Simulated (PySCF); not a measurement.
A GIAO shielding run with PySCF 2.14 (density fitting, non-relativistic, gas phase) on `CO[C@@H]1[SiH2][SiH2][SiH2]C1=O`, C3H10O2Si3:

```
$ OMP_NUM_THREADS=1 python probes_run.py task.json out

{"job": {"kind": "nmr", "xc": "PBE0", "basis": "pcSseg-1"}, "charge": 0, "multiplicity": 1}
C      2.002229    -0.869284     0.953116
O      0.827993    -0.102564     0.855434
C      0.762551     0.710464    -0.313485
Si    -0.657819     1.904240     0.256554
Si    -2.205099     0.171548     0.481317
Si    -1.062605    -1.360443    -0.856452
C      0.253357    -0.080131    -1.462191
O      0.479820     0.185953    -2.625313
H      1.907409    -1.480891     1.849318
H      2.882819    -0.222698     1.044033
H      2.130985    -1.515991     0.078344
H      1.710431     1.216345    -0.512112
H     -0.081145     2.615215     1.401097
H     -0.862737     2.903136    -0.798557
H     -3.546944     0.560893     0.011298
H     -2.439929    -0.246404     1.870570
H     -1.708822    -1.898169    -2.056031
H     -0.401252    -2.484901    -0.188595
```

Hardware: 1 thread of an Arm Neoverse V1, shared host. The job also computes population analyses, field gradients, ring-centre shieldings.

(1) How large is the calculation?

(2) How long does it take, and how much memory does it need?

## Answers

(1) 86 electrons, 207 basis functions and 1146 auxiliary functions.

(2) 41 s of wall time, with 15 SCF cycles and 5 response iterations; peak memory 0.95 GiB. Times on a shared host scatter by some tens of per cent.
